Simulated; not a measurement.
Values are calculated unless marked as measured or tabulated.
Rn59+, configuration [Ar] 3d9. Code: a radial shooting solver on a logarithmic mesh with Libxc functionals. Model: Dirac Kohn-Sham, relativistic LDA (MacDonald-Vosko exchange, VWN5 correlation), spin-unpolarised, spherical densities, finite nucleus; open shells fill j = l - 1/2 first; Fermi nuclear charge, rms radius 5.6915 fm.

Unscreened Slater integrals over Kohn-Sham orbitals (eV). Large and small components are both included.

F0(3d5/2,3d5/2): 168.00
F2(3d5/2,3d5/2): 86.619
F4(3d5/2,3d5/2): 55.974
F0(3d5/2,3d3/2): 170.65
F2(3d5/2,3d3/2): 87.413
G2(3d5/2,3d3/2): 85.127
G4(3d5/2,3d3/2): 54.975
F0(3d5/2,3p3/2): 155.60
F2(3d5/2,3p3/2): 74.232
G1(3d5/2,3p3/2): 77.882
G3(3d5/2,3p3/2): 52.336
F0(3d5/2,3p1/2): 164.36
G3(3d5/2,3p1/2): 58.809
F0(3d3/2,3d3/2): 173.50
F2(3d3/2,3d3/2): 88.426
F0(3d3/2,3p3/2): 157.67
F2(3d3/2,3p3/2): 73.878
G1(3d3/2,3p3/2): 75.847
G3(3d3/2,3p3/2): 50.945
F0(3d3/2,3p1/2): 166.86
G1(3d3/2,3p1/2): 90.760
F0(3p3/2,3p3/2): 148.47
F2(3p3/2,3p3/2): 73.714
F0(3p3/2,3p1/2): 155.51
G2(3p3/2,3p1/2): 73.419
F0(3p1/2,3p1/2): 164.17

Timing: the run behind this took 0.07 s on one thread (processor not recorded).
